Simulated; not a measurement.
Co2(CO)6(mu-MeCCtBu) (C₁₃H₁₂Co₂O₆). The state is a singlet with charge 0. Geometry r2SCAN-D4/def2-SVP, basis def2-TZVP.

```
run  HOMO (eV)  LUMO (eV)
  A      -5.76      -3.42
  B      -5.75      -3.18
  C      -6.55      -2.53
  D      -6.35      -2.64
  E      -6.74      -2.26
  F      -5.89      -3.36
```

B3LYP takes the VWN-RPA correlation. HSE06 is defined as in plane-wave codes, on full-range PBE exchange. Single mean-field runs in def2-TZVP are fitted with def2-universal-jkfit.

Question: The runs used B3LYP, B97M-V, HSE06, PBE, PBE0, r2SCAN. Estimate which is which.

Answer: A PBE (0 % exact exchange); B B97M-V (0 % exact exchange); C B3LYP (20 % exact exchange); D HSE06 (range-separated); E PBE0 (25 % exact exchange); F r2SCAN (0 % exact exchange). Exact exchange lowers occupied and raises empty levels; among semilocal functionals meta-GGAs tend to open the gap a little, and such runs are hard to tell apart. The gap grows from 2.33 eV (PBE) to 4.48 eV (PBE0). The restricted singlet is unstable towards broken spin symmetry in Hartree–Fock (as tested in another run); at PBE-D4/def2-TZVP, B97M-V/def2-TZVP, B3LYP-D4/def2-TZVP, HSE06-D4/def2-TZVP and others this wasn't settled.

Time and hardware: 6 timed runs behind this (inputs of 33 atoms) took 11 to 24 s of wall time each (median 17 s), on one NVIDIA H100 GPU, with 2 threads of AMD EPYC 7R13. Of these: PBE-D4/def2-TZVP single point, 11 s; B97M-V/def2-TZVP single point, 24 s. Each time covers all that its run computed. The hosts and some GPUs were shared with other jobs. The program was a development build.
